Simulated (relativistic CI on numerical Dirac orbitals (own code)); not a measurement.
## Sensitivity of the levels of Md21+ to α and to the nuclear radius

Method of calculation: Dirac-Coulomb-Breit CI, orbitals from a KLI potential per configuration, derivatives by finite differences, unscaled Slater integrals, QED left out (own radial code, finite nucleus).

CI space (outside the closed core [Xe] 4f14): 5d10 6s2, 5d10 6s 5f, 5d10 6s 6p, 5d10 6s 6d, 5d9 6s2 5f, 5d10 5f2, 5d9 5f3. Double excitations out of closed p, d and f shells are left out; levels of such configurations are missing from the list, as are those of other unlisted configurations, and high levels can miss mixing partners.

With x = (α/α₀)² − 1 an excitation energy changes as ω = ω₀ + qx; K = 2q/ω₀ is the relative enhancement. Terms are leading LS components, so labels can repeat. The field-shift factor is F = δν/δ⟨r²⟩ for the transition from the lowest level.

Lowest level 5d10 6s2 1S_0.

| Level | ω₀ (cm⁻¹) | q (cm⁻¹) | F (GHz/fm²) |
| --- | --- | --- | --- |
| 5d10 6s 5f 3F°_2 | 105545 | 681300 | -2980 |
| 5d10 6s 5f 3F°_3 | 110152 | 684300 | -2990 |
| 5d10 6s 5f 3F°_4 | 134059 | 704600 | -2970 |
| 5d10 6s 5f 1F°_3 | 144419 | 710800 | -3000 |
| 5d10 5f2 3H_4 | 224723 | 1.36e+06 | -5940 |
| 5d10 5f2 3F_2 | 237534 | 1.362e+06 | -5940 |
| 5d10 6s 6p 3P°_0 | 244950 | 71380 | -2460 |
| 5d10 5f2 3H_5 | 250936 | 1.383e+06 | -5930 |
| 5d10 5f2 1G_4 | 258551 | 1.383e+06 | -5930 |
| 5d10 5f2 3F_3 | 258951 | 1.383e+06 | -5930 |
| 5d10 6s 6p 3P°_1 | 266828 | 79550 | -2460 |
| 5d10 5f2 3H_6 | 270131 | 1.393e+06 | -5930 |
| 5d10 5f2 3P_0 | 273288 | 1.364e+06 | -5940 |
| 5d10 5f2 3P_2 | 278985 | 1.382e+06 | -5930 |
| 5d10 5f2 3F_4 | 287782 | 1.406e+06 | -5920 |
| 5d10 5f2 3P_1 | 288077 | 1.383e+06 | -5930 |
| 5d10 5f2 1I_6 | 294735 | 1.396e+06 | -5930 |
| 5d10 5f2 3P_2 | 310332 | 1.405e+06 | -5920 |
| 5d10 5f2 1S_0 | 354708 | 1.396e+06 | -5910 |
| 5d10 6s 6p 3P°_2 | 551645 | 545000 | -2920 |
| 5d10 6s 6p 1P°_1 | 593767 | 525200 | -2820 |
| 5d10 6s 6d 3D_1 | 998723 | 559900 | -2880 |
| 5d10 6s 6d 3D_2 | 1006924 | 560400 | -2860 |

At this charge transitions that keep the count of f electrons are usually good to a few per cent. Terms inside the open d or f shell come out 10 to 20 % too wide with unscaled integrals. Levels that differ in their count of f electrons can be misplaced by several ten thousand cm⁻¹, since the correlation energy of f electrons is missing or only estimated; rates across such gaps can be off by orders of magnitude.

Task: Which transition from the lowest level has the largest |K|?

Result: 5d10 6s 5f 3F°_2 at 105545 cm⁻¹, K = 12.9.
